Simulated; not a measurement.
Values are calculated unless marked as measured or tabulated.
All-electron atom: Li2+ in 1s1.

Level of theory: scalar-relativistic Kohn-Sham, BLYP, spin-polarised, spherical densities, finite nucleus; open shells are filled with parallel spins first; Fermi nuclear charge, rms radius 2.444 fm (a radial shooting solver on a logarithmic mesh with Libxc functionals).

Energy parts (hartree):
part                    energy
total                 -4.49293
kinetic                4.49402
electron-nucleus      -8.99393
Hartree                0.93281
exchange-correlation  -0.92584

Orbitals (lengths in bohr, moments of r in powers of bohr; r(max) is where P^2 peaks; r(90%) holds 90 % of the orbital's charge):
| orbital | occ. | eigenvalue (hartree) | r(max) | r(90%) |
|---|---|---|---|---|
| 1s up | 1 | -3.80754 | 0.3311 | 0.898 |

The highest occupied level is 1s up at -103.61 eV. The electron density at the nucleus is 8.784 e/bohr^3 (large components only). The spin density at the nucleus is 8.784 e/bohr^3 (1s 8.784).

The calculation behind this took 0.06 s on one thread (processor not recorded).
